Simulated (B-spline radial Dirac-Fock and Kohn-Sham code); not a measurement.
Dipole and non-dipole photoemission parameters of Bh³⁺ 4d3/2

System: Bh³⁺, [Rn] 5f14 6d4 (predicted ground configuration); threshold 1412.1 eV (orbital energy of the model). Calculated with an atomic code on a B-spline grid, using Dirac-Hartree-Slater photoionisation with a Latter tail; cross sections with all multipoles, angular parameters from the dipole term and its interference with E2.

The run's input, task.json:

```json
{"items": [{
  "Z": 107,
  "q": 3,
  "cfg": [[1, 0, 2], [2, 0, 2], [2, 1, 6], [3, 0, 2], [3, 1, 6], [3, 2, 10], [4, 0, 2], [4, 1, 6], [4, 2, 10], [4, 3, 14], [5, 0, 2], [5, 1, 6], [5, 2, 10], [5, 3, 14], [6, 0, 2], [6, 1, 6], [6, 2, 4]],
  "A": 270,
  "rrms": 5.9733,
  "do": "xps",
  "hv": [60, 86.4, 93.5, 95.5, 96.5, 99.4, 100, 112.0, 130.0, 168.0, 308.0, 447.0, 581.0, 674.0, 1253.6, 1486.9, 1950.0, 2000, 2110.0, 2230.0, 2340.0, 4420.0, 6150.0, 6360.0, 7180.0, 8047.8, 12000, 12500.0, 13000.0, 15000]
}]}
```

Launch: `python xray2_run.py task.json out`

For linearly polarised light dσ/dΩ = σ/(4π) [1 + β P₂(cos θ) + (δ + γ cos²θ) sin θ cos φ], with θ from the polarisation vector and φ the angle between the beam and the projection of the electron momentum on the plane normal to the polarisation.

```csv
hν (eV),σ (kb),β,γ,δ
1486.9,168,-0.094,0.085,-0.134
1950,136,0.167,0.137,0.168
2000,132,0.219,0.157,0.150
2110,124,0.324,0.183,0.117
2230,116,0.424,0.189,0.088
2340,109,0.504,0.181,0.067
4420,35.5,1.156,-0.080,0.025
6150,17.2,1.318,0.045,0.058
6360,15.9,1.330,0.071,0.062
7180,11.9,1.368,0.182,0.075
8047.8,8.92,1.395,0.313,0.088
12000,3.08,1.444,0.926,0.130
12500,2.75,1.445,1.000,0.134
13000,?,?,?,?
15000,1.63,1.443,1.359,0.155
```

Q: Give the values at 13000 eV.

A: σ = 2.46 kb, β = 1.446, γ = 1.074, δ = 0.139.
